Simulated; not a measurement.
Reactions of C2H6GeSi, SMILES `C=[C]1[SiH2][GeH2]1`.

Calculated with an electronic-structure code (gas phase, PBE0-D4/def2-TZVP geometries, no zero-point term in ΔE). CBS: MP2 limit from def2 TZ/QZ plus the TZ coupled-cluster correction, frozen cores. This one scheme is used for every species, atoms too. No spin–orbit coupling; open shells (•) take unrestricted orbitals. Spin–orbit coupling would lower the free atoms: a little for C, Si; clearly for Ge. For Ge outer-core shells are correlated without core-valence functions, so the limit isn't a true one: a few kJ/mol of doubt a bond, and 10 to 20 or more in all where bonds break to atoms. Scalar relativity is left out up to krypton.

```json
{"reaction": "`C=[C]1[SiH2][GeH2]1` → `[SiH3]C#[C][GeH3]`", "MP2/CBS(def2) (kJ/mol)": "-54"}
{"reaction": "`C=[C]1[SiH2][GeH2]1` → 2 C• + Ge• + 6 H• + Si•", "MP2/CBS(def2) (kJ/mol)": "3367"}
{"reaction": "`C=[C]1[SiH2][GeH2]1` → `[SiH3][C]1=[CH][GeH2]1`", "MP2/CBS(def2) (kJ/mol)": "11"}
{"reaction": "`C=[C]1[SiH2][GeH2]1` → `C#[C][GeH2][SiH3]`", "MP2/CBS(def2) (kJ/mol)": "-31"}
{"reaction": "`C=[C]1[SiH2][GeH2]1` → `C1=[CH][GeH2][SiH2]1`", "MP2/CBS(def2) (kJ/mol)": "-100"}
{"reaction": "`C=[C]1[SiH2][GeH2]1` → `C#C[SiH2][GeH3]`", "MP2/CBS(def2) (kJ/mol)": "-49"}
```

Give the CCSD(T)/CBS values in the same order. (Estimate.)

The program gave: -47, 3349, 18, -29, -98, -47 kJ/mol.

Largest T1 diagnostic: 0.013, for `C=[C]1[SiH2][GeH2]1`.

Wall-clock times of runs on species here (10 atoms): PBE0-D4/def2-TZVP relaxation (6 runs), 4.7 to 28 s each; PBE0-D4/def2-TZVP vibrational analysis (3 runs), 43 s to 2 min each. They ran on 4 threads of various AMD EPYC, Arm Neoverse and Intel Xeon processors (where recorded). Some hosts were shared with other jobs. The program was a development build.
